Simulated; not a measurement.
Values are calculated unless marked as measured or tabulated.
The actinium ion Ac49+, 40 electrons, occupied as [Kr] 4d4 (the NIST ground configuration).

Code: a radial shooting solver on a logarithmic mesh with Libxc functionals. Model: Dirac Kohn-Sham, PBE, spin-unpolarised, spherical densities, finite nucleus; open shells fill j = l - 1/2 first; Fermi nuclear charge, rms radius 5.6697 fm.

Energy parts (eV):
total: -655166.05
kinetic: 797417.57
electron-nucleus: -1577287.94
Hartree: 134223.90
exchange-correlation: -9519.58

Orbitals (lengths in bohr, moments of r in powers of bohr):
1s1/2: occ. 2; eigenvalue (eV) -109220.0; <1/r> 115.6; <r^4> 2.337e-07; small-component weight 1.18e-01
2s1/2: occ. 2; eigenvalue (eV) -22150.65; <1/r> 29.04; <r^4> 0.00003215; small-component weight 2.76e-02
2p1/2: occ. 2; eigenvalue (eV) -21444.05; <1/r> 29.01; <r^4> 0.00001854; small-component weight 2.78e-02
2p3/2: occ. 4; eigenvalue (eV) -18192.53; <1/r> 21.94; <r^4> 0.00003320; small-component weight 2.38e-02
3s1/2: occ. 2; eigenvalue (eV) -7298.180; <1/r> 10.73; <r^4> 0.001093; small-component weight 9.64e-03
3p1/2: occ. 2; eigenvalue (eV) -6981.594; <1/r> 10.64; <r^4> 0.0009272; small-component weight 9.58e-03
3p3/2: occ. 4; eigenvalue (eV) -6219.906; <1/r> 8.782; <r^4> 0.001393; small-component weight 8.46e-03
3d3/2: occ. 4; eigenvalue (eV) -5718.133; <1/r> 8.662; <r^4> 0.0008759; small-component weight 8.30e-03
3d5/2: occ. 6; eigenvalue (eV) -5559.849; <1/r> 8.276; <r^4> 0.0009846; small-component weight 8.02e-03
4s1/2: occ. 2; eigenvalue (eV) -3335.181; <1/r> 5.046; <r^4> 0.01649; small-component weight 4.14e-03
4p1/2: occ. 2; eigenvalue (eV) -3194.250; <1/r> 4.967; <r^4> 0.01607; small-component weight 4.07e-03
4p3/2: occ. 4; eigenvalue (eV) -2948.937; <1/r> 4.332; <r^4> 0.02180; small-component weight 3.70e-03
4d3/2: occ. 4; eigenvalue (eV) -2729.598; <1/r> 4.210; <r^4> 0.01980; small-component weight 3.54e-03
4d5/2: occ. 0; eigenvalue (eV) -2678.878; <1/r> 4.077; <r^4> 0.02143; small-component weight 3.45e-03

The highest occupied level is 4d3/2 at -2729.6 eV. The electron density at the nucleus is 4.848e+06 e/bohr^3.

The run behind this took 0.11 s (wall time) on one thread (processor not recorded).
